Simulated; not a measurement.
Q: These are the eigenvalues of the occupied orbitals of an atom or ion with whole-number occupations (eV). Method: Dirac Kohn-Sham, BLYP, spin-unpolarised, spherical densities, finite nucleus; Fermi nuclear charge, rms radius of each element as measured or else 0.836 A^(1/3) + 0.57 fm; computed with a radial shooting solver on a logarithmic mesh with Libxc functionals.

1s1/2: -112724.7
2s1/2: -21037.72
2p1/2: -20302.21
2p3/2: -16676.43
3s1/2: -5355.034
3p1/2: -5016.222
3p3/2: -4183.339
3d3/2: -3636.934
3d5/2: -3466.918
4s1/2: -1418.130
4p1/2: -1265.167
4p3/2: -1049.147
4d3/2: -802.8167
4d5/2: -762.9486
4f5/2: -439.5713
4f7/2: -429.2858
5s1/2: -378.3416
5p1/2: -319.2216
5p3/2: -268.4198
5d3/2: -181.0165
5d5/2: -173.3602
6s1/2: -122.5040
6p1/2: -103.4937
6p3/2: -92.5049

Which element is it, and in what charge state? The configuration may be excited. Open shells, if any, fill j = l - 1/2 first.

A: Z = 91, protactinium, charge +7: Pa7+ in [Hg] 6p4. The list shows which subshells hold electrons but not how many an open one holds; the 1s level, -4142.6 hartree, gives Z - s = 91.0 by -(Z - s)^2/2, which with screening and relativity narrows Z to a few neighbours, and the depths of the outer levels then fix element, charge and occupations together.

Time and hardware: the calculation behind this needed 0.19 s on one thread (processor not recorded).
